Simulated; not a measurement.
Reactions of C₅H₁₁NO (`CCCCC(N)=O`).

Gas-phase electronic energies from the program, PBE0-D4/def2-TZVP geometries. CBS: MP2 limit from def2 TZ/QZ plus the TZ coupled-cluster correction, frozen cores. This one scheme is used for every species. Triplets are unrestricted, without spin–orbit coupling. One conformer a species, not always the lowest.

(1) Order these by ΔE at CCSD(T)/CBS, lowest first. (Estimate.)
A. `CCCCC(N)=O` + `BN[SiH2]Cl` → `BN(CC)[SiH2]Cl` + `CCC(N)=O`
B. `CCCCC(N)=O` + H₂O → `CCCCC(=O)O` + NH₃
C. `CCCCC(N)=O` → `[CH2]` (triplet) + `CCCC(N)=O`
D. `CCCCC(N)=O` + CH₃OH → `CCCCCO` + `NC=O`
E. `CCCCC(N)=O` + CH₃NH₂ → `CNC(N)=O` + `CCCC`
F. `CCCCC(N)=O` + H₂ → `CCC(N)=O` + ethane
G. `CCCCC(N)=O` + silanol → `CCCO[SiH3]` + `CC(N)=O`

Largest T1 diagnostic: 0.016, for `NC=O`.

## Answers

(1) F (-58.0 kJ/mol), E (-35.0 kJ/mol), B (-2.0 kJ/mol), D (+15.2 kJ/mol), A (+25.1 kJ/mol), G (+43.7 kJ/mol), C (+436.2 kJ/mol).

Wall-clock times of runs on species here: PBE0-D4/def2-TZVP vibrational analysis (14 runs), 0.15 s to 3.1 min each. They ran on 2 to 4 threads of various AMD EPYC and Arm Neoverse processors (where recorded), plus one NVIDIA H100 GPU for one of the runs. Some shared hosts and GPUs; development build.
